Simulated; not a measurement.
Gas-phase electronic energies from the program, PBE0-D4/def2-TZVP geometries. CCSD(T)/CBS is the MP2 limit (def2-TZVPP, def2-QZVPP) plus CCSD(T) − MP2 in def2-TZVPP, frozen cores. DFT in def2-TZVPP. Each species was taken in one conformer, which may not be the lowest.

`O[SiH2]CBS` + `O[SiH2][SiH3]` → `O[SiH2][SiH](O)[SiH3]` + `CBS`  (formal exchange of groups at the Si–C bond)

```csv
species,PBE energy (Eh)
`O[SiH2]CBS`,-829.72989
`O[SiH2][SiH3]`,-657.50599
`O[SiH2][SiH](O)[SiH3]`,-1023.29002
`CBS`,-463.94285
```

Problem. Work out ΔE.

Solution. ΔE = (-1023.29002) + (-463.94285) − (-829.72989) − (-657.50599) = 0.00301 Eh = +0.08 eV. CCSD(T)/CBS gives +0.22 eV.

Largest T1 diagnostic among the species: 0.013.

From PBE to PBE0 (25 % exact exchange), in def2-TZVPP and without D4, ΔE moves by +0.04 eV.

Wall times of runs on species here: PBE0-D4/def2-TZVP vibrational analysis (2 runs), 62 to 80 s each. They ran on 2 threads of AMD EPYC 7R13 (where recorded). Some shared hosts; development build.
